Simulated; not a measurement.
Reactions of CH8OSSi2, SMILES `O[SiH2]C[SiH2]S`.

Calculated with an electronic-structure code (gas phase, PBE0-D4/def2-TZVP geometries, no zero-point term in ΔE). CCSD(T)/CBS adds triple-zeta CCSD(T) − MP2 to the extrapolated MP2 energy (def2 sets, frozen cores). This one scheme is used for every species. Functionals use def2-TZVPP. Elements past krypton have def2 core potentials. For Te outer-core shells are correlated without core-valence functions, which leaves a few kJ/mol of doubt a bond. Each species was taken in one conformer, which may not be the lowest.

```json
{"reaction": "`O[SiH2]C[SiH2]S` + HCl → `O[SiH2]CCl` + `[SiH3]S`", "r2SCAN-D4 (kcal/mol)": "19.2", "CCSD(T)/CBS(def2) (kcal/mol)": "19.4"}
{"reaction": "`O[SiH2]C[SiH2]S` + `[OH][AlH2]` → `[AlH2][O][SiH2]S` + `C[SiH2]O`", "r2SCAN-D4 (kcal/mol)": "-27.4", "CCSD(T)/CBS(def2) (kcal/mol)": "-27.2"}
{"reaction": "`O[SiH2]C[SiH2]S` + `C=S` → `S=C[SiH2]S` + `C[SiH2]O`", "r2SCAN-D4 (kcal/mol)": "0.4", "CCSD(T)/CBS(def2) (kcal/mol)": "1.1"}
{"reaction": "`O[SiH2]C[SiH2]S` + H₂Te → `O[SiH2]C[TeH]` + `[SiH3]S`", "r2SCAN-D4 (kcal/mol)": "9.6", "CCSD(T)/CBS(def2) (kcal/mol)": "7.5"}
{"reaction": "`O[SiH2]C[SiH2]S` + `O[SiH2]O` → `O[SiH2]O[SiH2]S` + `C[SiH2]O`", "r2SCAN-D4 (kcal/mol)": "-26.7", "CCSD(T)/CBS(def2) (kcal/mol)": "-26.5"}
```

Largest T1 diagnostic: 0.016, for `C=S`.

Wall-clock times of runs on species here (2 to 13 atoms): PBE0-D4/def2-TZVPP single point (13 runs), 0.2 to 5 s each; CCSD(T)/def2-TZVPP single point (13 runs), 0.25 s to 5.5 min each. They ran on 2 to 4 threads of various Arm Neoverse and Intel Xeon processors (where recorded). Some hosts were shared with other jobs. The program was a development build.
